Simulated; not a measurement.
Results of a calculation; reference values are marked as such.
Species: Re3+. Configuration: [Xe] 4f14 5d4 (the NIST ground configuration).

Level of theory: Dirac Kohn-Sham, PBE, spin-unpolarised, spherical densities, finite nucleus; open shells are shared between the two j in proportion to 2j + 1; Fermi nuclear charge, rms radius 5.3698 fm (a radial shooting solver on a logarithmic mesh with Libxc functionals).

Energy parts (eV):
total: -454784.43
kinetic: 514031.55
electron-nucleus: -1135378.75
Hartree: 175597.75
exchange-correlation: -9034.97

Orbitals (lengths in bohr, moments of r in powers of bohr):
1s1/2: occ. 2; eigenvalue (eV) -71562.33; <r^2> 0.0004481; <r> 0.01804
2s1/2: occ. 2; eigenvalue (eV) -12424.28; <r^2> 0.006819; <r> 0.07559
2p1/2: occ. 2; eigenvalue (eV) -11892.11; <r^2> 0.004859; <r> 0.06246
2p3/2: occ. 4; eigenvalue (eV) -10452.49; <r^2> 0.006057; <r> 0.07054
3s1/2: occ. 2; eigenvalue (eV) -2899.277; <r^2> 0.04448; <r> 0.1969
3p1/2: occ. 2; eigenvalue (eV) -2661.134; <r^2> 0.04075; <r> 0.1870
3p3/2: occ. 4; eigenvalue (eV) -2348.498; <r^2> 0.04730; <r> 0.2019
3d3/2: occ. 4; eigenvalue (eV) -1947.628; <r^2> 0.03659; <r> 0.1765
3d5/2: occ. 6; eigenvalue (eV) -1879.761; <r^2> 0.03838; <r> 0.1811
4s1/2: occ. 2; eigenvalue (eV) -628.6917; <r^2> 0.2193; <r> 0.4405
4p1/2: occ. 2; eigenvalue (eV) -529.2224; <r^2> 0.2256; <r> 0.4450
4p3/2: occ. 4; eigenvalue (eV) -456.2928; <r^2> 0.2604; <r> 0.4784
4d3/2: occ. 4; eigenvalue (eV) -292.7831; <r^2> 0.2822; <r> 0.4934
4d5/2: occ. 6; eigenvalue (eV) -279.3064; <r^2> 0.2951; <r> 0.5047
5s1/2: occ. 2; eigenvalue (eV) -114.7496; <r^2> 1.200; <r> 1.034
5p1/2: occ. 2; eigenvalue (eV) -84.5437; <r^2> 1.442; <r> 1.130
4f5/2: occ. 6; eigenvalue (eV) -73.5242; <r^2> 0.4109; <r> 0.5753
5p3/2: occ. 4; eigenvalue (eV) -73.4001; <r^2> 1.699; <r> 1.226
4f7/2: occ. 8; eigenvalue (eV) -71.0096; <r^2> 0.4239; <r> 0.5839
5d3/2: occ. 1.6; eigenvalue (eV) -33.7034; <r^2> 3.163; <r> 1.653
5d5/2: occ. 2.4; eigenvalue (eV) -32.5937; <r^2> 3.338; <r> 1.698

The highest occupied level is 5d5/2 at -32.594 eV. Summed over all electrons, <r^2> = 36.62 bohr^2, which gives a Langevin (diamagnetic) susceptibility term of -29 x 10^-6 cm^3/mol. The density falls to 0.001 e/bohr^3 at r = 3.43 bohr.

The run behind this took 0.13 s (wall time) on one thread (processor not recorded).
